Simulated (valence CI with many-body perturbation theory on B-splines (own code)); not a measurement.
# E1 transitions of Cn³⁰⁺

Level of theory: relativistic CI+MBPT: four valence electrons over a frozen Dirac-Fock core [Xe] 4f14 5d10, radial functions for each j: 7 s, 7 p, 7 d, 7 f, 4 g, 2 h, with the one-electron correlation potential Σ1 (screened to all orders), the two-electron term Σ2, the three-electron term Σ3, Breit, model QED; selected single and double excitations, second order for the rest, scaled by the run's own slope (own B-spline code, finite nucleus).

No measured spectrum was set against this ion. As an estimate, large intervals hold to a few tenths of a per cent, small ones and those within an open d or f shell to about a per cent. The start configuration was taken from a lighter ion of the sequence.

Lines 1 to 50 of 547 in falling wavelength, among levels below 42.384 eV, chosen from the strongest by gf and those to the six lowest levels. Wavelengths and rates use the calculated energies. Electric multipoles are in the length gauge, E1 and E2 with the static RPA response of the core. Weak lines are less certain than strong ones. Lines between different terms over intervals too small for the method are left out, as are lines whose strength nearly cancels. Where a level lies close to another of its J and parity, the split of strength between their lines is uncertain. The highest levels of a list are the least certain.

Levels are named by their leading jj configuration (3d3/2^4 stands for four electrons in 3d with j = 3/2), which in mixed levels can hold well under half, so a name can repeat and another be missing. Letters in brackets count levels of one name in rising energy.

| λ vac (Å) | Upper | Lower | A (s⁻¹) | S (a.u.) with core polarisation | S without |
| --- | --- | --- | --- | --- | --- |
| 8480 | (5f7/2^3 6s) J=5 [b] | (5f5/2 5f7/2^3) J=6 [d] | 1.80e+02 | 5.94e-04 | 8.67e-04 |
| 8445 | (5f5/2 5f7/2^2 6s) J=7 [c] | (5f5/2^2 5f7/2^2) J=6 [f] | 1.75e+02 | 7.81e-04 | 1.16e-03 |
| 7117 | (5f5/2 5f7/2^3) J=6 [e] | (5f7/2^3 6s) J=6 | 2.46e+02 | 5.70e-04 | 8.34e-04 |
| 5104 | (5f5/2^3 6s) J=5 | (5f5/2^3 5f7/2) J=5 [a] | 2.08e+01 | 1.50e-05 | 2.25e-05 |
| 5093 | (5f5/2 5f7/2^2 6s) J=6 [a] | (5f5/2^2 5f7/2^2) J=7 [c] | 6.68e+02 | 5.66e-04 | 8.31e-04 |
| 4696 | (5f5/2 5f7/2 6s^2) J=4 | (5f5/2^2 5f7/2 6s) J=3 [e] | 7.27e+02 | 3.34e-04 | 4.92e-04 |
| 4263 | (5f7/2^3 6s) J=5 [b] | (5f7/2^4) J=5 | 1.14e+03 | 4.80e-04 | 7.14e-04 |
| 4009 | (5f7/2^4) J=8 | (5f5/2 5f7/2^2 6s) J=9 | 6.40e+02 | 3.46e-04 | 5.17e-04 |
| 3999 | (5f5/2 5f7/2 6s^2) J=6 | (5f5/2 5f7/2^2 6s) J=7 [c] | 1.30e+03 | 5.35e-04 | 7.96e-04 |
| 3683 | (5f5/2^3 6s) J=1 | (5f5/2^4) J=0 | 9.14e+01 | 6.76e-06 | 8.90e-06 |
| 3623 | (5f5/2^2 5f7/2 6s) J=4 [b] | (5f5/2^3 5f7/2) J=3 [c] | 1.98e+03 | 4.18e-04 | 6.12e-04 |
| 3472 | (5f7/2^3 6s) J=8 | (5f5/2 5f7/2^3) J=8 [b] | 2.91e+03 | 1.02e-03 | 1.51e-03 |
| 3420 | (5f7/2^3 6s) J=6 | (5f5/2 5f7/2^3) J=5 [e] | 8.92e+02 | 2.29e-04 | 3.36e-04 |
| 3406 | (5f5/2 5f7/2^2 6s) J=4 [c] | (5f5/2^2 5f7/2^2) J=5 [e] | 1.37e+03 | 2.41e-04 | 3.56e-04 |
| 3251 | (5f5/2 5f7/2^2 6s) J=8 [a] | (5f5/2^2 5f7/2^2) J=8 [c] | 1.56e+03 | 4.48e-04 | 6.61e-04 |
| 3248 | (5f5/2^2 5f7/2 6s) J=3 [e] | (5f5/2^2 5f7/2^2) J=4 [g] | 2.69e+03 | 3.18e-04 | 4.69e-04 |
| 3001 | (5f7/2^3 6s) J=6 | (5f5/2 5f7/2 6s^2) J=6 | 1.44e+03 | 2.50e-04 | 3.78e-04 |
| 2998 | (5f5/2^3 5f7/2) J=5 [b] | (5f5/2^3 6s) J=4 | 2.59e+02 | 3.79e-05 | 5.67e-05 |
| 2929 | (5f5/2 5f7/2^2 6s) J=5 [e] | (5f5/2 5f7/2^3) J=4 [c] | 2.23e+03 | 3.03e-04 | 4.55e-04 |
| 2658 | (5f5/2^2 5f7/2 6s) J=3 [d] | (5f5/2^2 5f7/2^2) J=3 [a] | 4.58e+03 | 2.97e-04 | 4.47e-04 |
| 2547 | (5f5/2 5f7/2^2 6s) J=6 [c] | (5f5/2^2 5f7/2^2) J=5 [e] | 4.11e+03 | 4.36e-04 | 6.47e-04 |
| 2544 | (5f5/2 5f7/2^2 6s) J=3 [e] | (5f5/2 5f7/2^3) J=4 [d] | 4.71e+03 | 2.68e-04 | 3.92e-04 |
| 2523 | (5f7/2^4) J=5 | (5f5/2 5f7/2^2 6s) J=6 [d] | 3.17e+03 | 2.77e-04 | 4.10e-04 |
| 2515 | (5f5/2 5f7/2^3) J=5 [a] | (5f5/2^2 5f7/2 6s) J=6 [c] | 3.42e+03 | 2.95e-04 | 4.44e-04 |
| 2483 | (5f7/2^3 6s) J=2 | (5f5/2^2 5f7/2^2) J=2 [g] | 8.03e+03 | 3.04e-04 | 4.49e-04 |
| 2431 | (5f5/2 5f7/2^2 6s) J=3 [a] | (5f5/2^2 5f7/2^2) J=4 [f] | 3.92e+03 | 1.95e-04 | 2.87e-04 |
| 2427 | (5f5/2 5f7/2^2 6s) J=7 [b] | (5f5/2^2 5f7/2^2) J=7 [c] | 2.36e+03 | 2.49e-04 | 3.69e-04 |
| 2403 | (5f7/2^2 6s^2) J=4 | (5f5/2 5f7/2^2 6s) J=3 [d] | 3.18e+03 | 1.96e-04 | 2.90e-04 |
| 2394 | (5f5/2 5f7/2^2 6s) J=2 [d] | (5f5/2 5f7/2^3) J=1 [a] | 4.90e+03 | 1.66e-04 | 2.41e-04 |
| 2391 | (5f5/2 5f7/2^2 6s) J=4 [f] | (5f5/2 5f7/2^3) J=4 [b] | 4.03e+03 | 2.45e-04 | 3.66e-04 |
| 2381 | (5f7/2^3 6s) J=7 | (5f5/2 5f7/2^3) J=8 [b] | 1.53e+04 | 1.53e-03 | 2.25e-03 |
| 2362 | (5f7/2^3 6s) J=5 [b] | (5f5/2 5f7/2^3) J=5 [e] | 3.45e+03 | 2.47e-04 | 3.63e-04 |
| 2348 | (5f5/2 5f7/2^3) J=1 [b] | (5f5/2 5f7/2^2 6s) J=2 [a] | 8.64e+03 | 1.66e-04 | 2.49e-04 |
| 2329 | (5f7/2^2 6s^2) J=4 | (5f5/2 5f7/2^2 6s) J=5 [e] | 1.72e+04 | 9.64e-04 | 1.44e-03 |
| 2288 | (5f5/2 5f7/2^2 6s) J=6 [b] | (5f5/2^2 5f7/2^2) J=5 [d] | 2.67e+03 | 2.05e-04 | 3.05e-04 |
| 2282 | (5f5/2 5f7/2^2 6s) J=7 [b] | (5f5/2^2 5f7/2^2) J=8 [c] | 1.32e+04 | 1.16e-03 | 1.71e-03 |
| 2267 | (5f5/2^2 5f7/2^2) J=6 [d] | (5f5/2^2 5f7/2 6s) J=5 [a] | 3.58e+03 | 2.67e-04 | 3.99e-04 |
| 2230 | (5f7/2^3 6s) J=1 | (5f5/2^2 5f7/2^2) J=2 [g] | 1.46e+04 | 2.39e-04 | 3.55e-04 |
| 2222 | (5f5/2^2 5f7/2 6s) J=2 [d] | (5f5/2^2 5f7/2^2) J=2 [a] | 7.67e+03 | 2.08e-04 | 3.08e-04 |
| 2217 | (5f5/2^2 5f7/2^2) J=6 [f] | (5f5/2^2 5f7/2 6s) J=5 [d] | 2.60e+03 | 1.82e-04 | 2.68e-04 |
| 2163 | (5f5/2^2 5f7/2 6s) J=6 [c] | (5f5/2^3 5f7/2) J=5 [c] | 4.45e+03 | 2.88e-04 | 4.21e-04 |
| 2155 | (5f7/2^3 6s) J=5 [b] | (5f5/2 5f7/2 6s^2) J=6 | 1.47e+04 | 7.99e-04 | 1.19e-03 |
| 2146 | (5f5/2 5f7/2^2 6s) J=4 [g] | (5f5/2 5f7/2^3) J=4 [c] | 1.33e+04 | 5.82e-04 | 8.58e-04 |
| 2131 | (5f7/2^3 6s) J=5 [a] | (5f5/2 5f7/2^3) J=5 [d] | 5.16e+03 | 2.72e-04 | 3.94e-04 |
| 2079 | (5f5/2^2 5f7/2 6s) J=3 [d] | (5f5/2^3 5f7/2) J=3 [c] | 5.43e+03 | 1.69e-04 | 2.51e-04 |
| 2072 | (5f5/2^2 5f7/2 6s) J=4 [a] | (5f5/2^3 5f7/2) J=5 [b] | 5.14e+03 | 2.03e-04 | 3.02e-04 |
| 2034 | (5f5/2 5f7/2^2 6s) J=2 [c] | (5f5/2^2 5f7/2^2) J=3 [e] | 7.55e+03 | 1.57e-04 | 2.31e-04 |
| 2025 | (5f5/2 5f7/2^2 6s) J=5 [d] | (5f5/2^2 5f7/2^2) J=6 [e] | 2.11e+04 | 9.53e-04 | 1.40e-03 |
| 2018 | (5f5/2 5f7/2^2 6s) J=3 [e] | (5f5/2 5f7/2^3) J=4 [c] | 9.81e+03 | 2.78e-04 | 4.12e-04 |
| 1987 | (5f5/2 5f7/2^2 6s) J=5 [b] | (5f5/2^2 5f7/2^2) J=5 [d] | 6.19e+03 | 2.64e-04 | 3.87e-04 |

The calculation behind this needed 4.1 min of wall time on one thread of Intel Xeon at 2.3 GHz. The host was shared, so the time is rough.
